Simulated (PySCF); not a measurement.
Isomers of C6H10O3Si.

All values: PBE0/pcSseg-1 (PySCF) at GFN2-xTB geometries, gas phase, one conformer each.

Task: Rank by the lowest IAO charge on any atom, lowest value first.
A. `[CH3:1][O:2][SiH:3]([O:4][CH3:5])[c:6]1[cH:7][cH:8][cH:9][o:10]1` with C1–O2–Si3–O4 59°, O2–Si3–O4–C5 170°, O2–Si3–C6–C7 15°
B. `[O:1]=[CH:2][C@@H:3]1[CH2:4][SiH2:5][C@@H:6]([C:7](=[O:8])[OH:9])[CH2:10]1` with O1–C2–C3–C4 6°, Si5–C6–C7–O8 94°, C6–C7–O9–H 178°, C2–C3–C4–Si5 -159°, C3–C4–Si5–C6 14°, C4–Si5–C6–C7 -107°, Si5–C6–C10–C3 -36°
C. `[CH3:1][O:2][CH2:3][C@@H:4]1[CH2:5][C:6](=[O:7])[SiH2:8][C:9]1=[O:10]` with C1–O2–C3–C4 -177°, O2–C3–C4–C5 62°, C3–C4–C5–C6 -68°, C4–C5–C6–O7 147°, C5–C6–Si8–C9 11°, C6–Si8–C9–O10 -169°
D. `[CH3:1][C:2](=[O:3])[C@@H:4]1[CH2:5][C@:6]1([SiH3:7])[O:8][CH:9]=[O:10]` with C1–C2–C4–C5 -163°, C5–C6–O8–C9 162°, C6–O8–C9–O10 -1°
E. `[CH3:1][SiH:2]([CH3:3])/[CH:4]=[CH:5]/[C:6](=[O:7])[O:8][CH:9]=[O:10]` with C1–Si2–C4–C5 -120°, C4–C5–C6–O7 0°, C5–C6–O8–C9 180°, C6–O8–C9–O10 0°
F. `[CH:1]#[C:2][C@@H:3]1[CH2:4][C@H:5]1[O:6][Si:7]([CH3:8])([OH:9])[OH:10]` with C4–C5–O6–Si7 157°, C5–O6–Si7–C8 -69°, O6–Si7–O9–H -26°, O6–Si7–O10–H 175°

Result: F (-0.799 e), E (-0.719 e), A (-0.651 e), B (-0.547 e), D (-0.476 e), C (-0.394 e).

Task: Rank by dipole moment, highest first.
A. `[CH3:1][O:2][CH2:3][C@@H:4]1[CH2:5][C:6](=[O:7])[SiH2:8][C:9]1=[O:10]` with C1–O2–C3–C4 -177°, O2–C3–C4–C5 62°, C3–C4–C5–C6 -68°, C4–C5–C6–O7 147°, C5–C6–Si8–C9 11°, C6–Si8–C9–O10 -169°
B. `[CH3:1][O:2][SiH:3]([O:4][CH3:5])[c:6]1[cH:7][cH:8][cH:9][o:10]1` with C1–O2–Si3–O4 59°, O2–Si3–O4–C5 170°, O2–Si3–C6–C7 15°
C. `[O:1]=[CH:2][C@@H:3]1[CH2:4][SiH2:5][C@@H:6]([C:7](=[O:8])[OH:9])[CH2:10]1` with O1–C2–C3–C4 6°, Si5–C6–C7–O8 94°, C6–C7–O9–H 178°, C2–C3–C4–Si5 -159°, C3–C4–Si5–C6 14°, C4–Si5–C6–C7 -107°, Si5–C6–C10–C3 -36°
D. `[CH:1]#[C:2][C@@H:3]1[CH2:4][C@H:5]1[O:6][Si:7]([CH3:8])([OH:9])[OH:10]` with C4–C5–O6–Si7 157°, C5–O6–Si7–C8 -69°, O6–Si7–O9–H -26°, O6–Si7–O10–H 175°
E. `[CH3:1][SiH:2]([CH3:3])/[CH:4]=[CH:5]/[C:6](=[O:7])[O:8][CH:9]=[O:10]` with C1–Si2–C4–C5 -120°, C4–C5–C6–O7 0°, C5–C6–O8–C9 180°, C6–O8–C9–O10 0°
F. `[CH3:1][C:2](=[O:3])[C@@H:4]1[CH2:5][C@:6]1([SiH3:7])[O:8][CH:9]=[O:10]` with C1–C2–C4–C5 -163°, C5–C6–O8–C9 162°, C6–O8–C9–O10 -1°

Result: E (4.51 D), A (3.01 D), C (2.82 D), F (1.33 D), D (0.69 D), B (0.51 D).

Task: Rank by the highest IAO charge on any atom, highest value first.
A. `[CH:1]#[C:2][C@@H:3]1[CH2:4][C@H:5]1[O:6][Si:7]([CH3:8])([OH:9])[OH:10]` with C4–C5–O6–Si7 157°, C5–O6–Si7–C8 -69°, O6–Si7–O9–H -26°, O6–Si7–O10–H 175°
B. `[CH3:1][O:2][SiH:3]([O:4][CH3:5])[c:6]1[cH:7][cH:8][cH:9][o:10]1` with C1–O2–Si3–O4 59°, O2–Si3–O4–C5 170°, O2–Si3–C6–C7 15°
C. `[CH3:1][C:2](=[O:3])[C@@H:4]1[CH2:5][C@:6]1([SiH3:7])[O:8][CH:9]=[O:10]` with C1–C2–C4–C5 -163°, C5–C6–O8–C9 162°, C6–O8–C9–O10 -1°
D. `[CH3:1][SiH:2]([CH3:3])/[CH:4]=[CH:5]/[C:6](=[O:7])[O:8][CH:9]=[O:10]` with C1–Si2–C4–C5 -120°, C4–C5–C6–O7 0°, C5–C6–O8–C9 180°, C6–O8–C9–O10 0°
E. `[O:1]=[CH:2][C@@H:3]1[CH2:4][SiH2:5][C@@H:6]([C:7](=[O:8])[OH:9])[CH2:10]1` with O1–C2–C3–C4 6°, Si5–C6–C7–O8 94°, C6–C7–O9–H 178°, C2–C3–C4–Si5 -159°, C3–C4–Si5–C6 14°, C4–Si5–C6–C7 -107°, Si5–C6–C10–C3 -36°

Result: A (+1.591 e), B (+1.340 e), D (+0.931 e), E (+0.761 e), C (+0.622 e).

All values together:

```csv
SMILES,μ (D),HOMO (eV),LUMO (eV),lowest IAO charge (e),highest IAO charge (e),lowest Hirshfeld charge (e),highest Hirshfeld charge (e)
CC(=O)[C@@H]1C[C@]1([SiH3])OC=O,1.33,-7.40,-0.76,-0.476 (C),+0.622 (Si),-0.236 (O),+0.273 (Si)
CO[SiH](OC)c1ccco1,0.51,-6.64,-0.05,-0.651 (O),+1.340 (Si),-0.232 (O),+0.445 (Si)
O=C[C@@H]1C[SiH2][C@@H](C(=O)O)C1,2.82,-7.39,-0.64,-0.547 (C),+0.761 (Si),-0.266 (O),+0.357 (Si)
COC[C@@H]1CC(=O)[SiH2]C1=O,3.01,-6.34,-1.51,-0.394 (O),+0.625 (Si),-0.242 (O),+0.301 (Si)
C#C[C@@H]1C[C@H]1O[Si](C)(O)O,0.69,-7.07,0.97,-0.799 (O),+1.591 (Si),-0.319 (O),+0.527 (Si)
C[SiH](C)/C=C/C(=O)OC=O,4.51,-7.90,-2.19,-0.719 (C),+0.931 (Si),-0.225 (O),+0.390 (Si)
```

Conformers: `[CH3:1][C:2](=[O:3])[C@@H:4]1[CH2:5][C@:6]1([SiH3:7])[O:8][CH:9]=[O:10]` with C1–C2–C4–C5 -163°, C5–C6–O8–C9 162°, C6–O8–C9–O10 -1°; `[CH3:1][O:2][SiH:3]([O:4][CH3:5])[c:6]1[cH:7][cH:8][cH:9][o:10]1` with C1–O2–Si3–O4 59°, O2–Si3–O4–C5 170°, O2–Si3–C6–C7 15°; `[O:1]=[CH:2][C@@H:3]1[CH2:4][SiH2:5][C@@H:6]([C:7](=[O:8])[OH:9])[CH2:10]1` with O1–C2–C3–C4 6°, Si5–C6–C7–O8 94°, C6–C7–O9–H 178°, C2–C3–C4–Si5 -159°, C3–C4–Si5–C6 14°, C4–Si5–C6–C7 -107°, Si5–C6–C10–C3 -36°; `[CH3:1][O:2][CH2:3][C@@H:4]1[CH2:5][C:6](=[O:7])[SiH2:8][C:9]1=[O:10]` with C1–O2–C3–C4 -177°, O2–C3–C4–C5 62°, C3–C4–C5–C6 -68°, C4–C5–C6–O7 147°, C5–C6–Si8–C9 11°, C6–Si8–C9–O10 -169°; `[CH:1]#[C:2][C@@H:3]1[CH2:4][C@H:5]1[O:6][Si:7]([CH3:8])([OH:9])[OH:10]` with C4–C5–O6–Si7 157°, C5–O6–Si7–C8 -69°, O6–Si7–O9–H -26°, O6–Si7–O10–H 175°; `[CH3:1][SiH:2]([CH3:3])/[CH:4]=[CH:5]/[C:6](=[O:7])[O:8][CH:9]=[O:10]` with C1–Si2–C4–C5 -120°, C4–C5–C6–O7 0°, C5–C6–O8–C9 180°, C6–O8–C9–O10 0°.

Timing: 6 timed runs behind this (PBE0/pcSseg-1 NMR shielding; inputs of 20 atoms) needed 54 s to 2.7 min of wall time each (median 99 s), on one thread of various Arm Neoverse and Intel Xeon processors. The hosts were shared with other jobs, which can slow a run.
